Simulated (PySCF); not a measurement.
# Computed properties of B(F)(Cl)2(NH3) (BCl2FH3N), SMILES FB(Cl)Cl.N (of its parts, which are bonded in the computed structure), neutral, multiplicity 1

B(F)(Cl)2(NH3) (BCl₂FH₃N), SMILES FB(Cl)Cl.N (of its parts, which are bonded in the computed structure), neutral, multiplicity 1. Geometry optimised at TPSSh-D3(BJ)/def2-SVP. One conformer was computed; it need not be the lowest. All values are computed for the isolated molecule unless a solvent is named; none is compared with measurement here.

**Structure.** The optimised structure has Cs symmetry. All 18 harmonic modes at TPSSh-D3(BJ)/def2-SVP (PySCF) are real, so it is a minimum.

**Vibrations.** The strongest infrared lines (harmonic, unscaled, degenerate partners summed) lie at 972 cm⁻¹ (316 km/mol, B 46 %, H 40 %, N 12 %), 1198 cm⁻¹ (282 km/mol, B 69 %, F 24 %), 1334 cm⁻¹ (184 km/mol, H 82 %, N 18 %). The softest mode is at 142 cm⁻¹ and the zero-point energy is 30.9 kcal/mol.

**Electronic structure.** ωB97X/def2-TZVP (PySCF) places the frontier levels at -10.60 and 1.79 eV, a gap of 12.39 eV, and gives a dipole moment of 6.38 D and a mean polarisability of 47.7 bohr³. PBE/def2-TZVP (PySCF) at the same geometry gives -6.73 and -1.14 eV, so its gap is 6.80 eV narrower. An orbital gap is neither the optical nor the fundamental gap.

**Excitations.** TDA-ωB97X/def2-SVPD (PySCF) has S1 at 7.86 eV (158 nm, f = 0.024, weak); the most intense of the 10 singlets computed lies at 8.44 eV (f = 0.17). T1 (TDA) is at 7.84 eV, 0.02 eV under S1. TDA-PBE/def2-SVPD (PySCF) puts S1 at 5.50 eV. No vertical singlet excitation falls in the visible range (under 3.1 eV).

**NMR.** GIAO shifts at KT2/pcSseg-1 (PySCF) (non-relativistic, atoms alike by connectivity averaged): ¹H at 3.2 ppm against TMS; ¹⁹F at -158.8 ppm against CFCl3; ¹¹B at -5.6 ppm against BF3. Without spin–orbit terms, shifts of atoms bonded to Cl or Br come out too high.
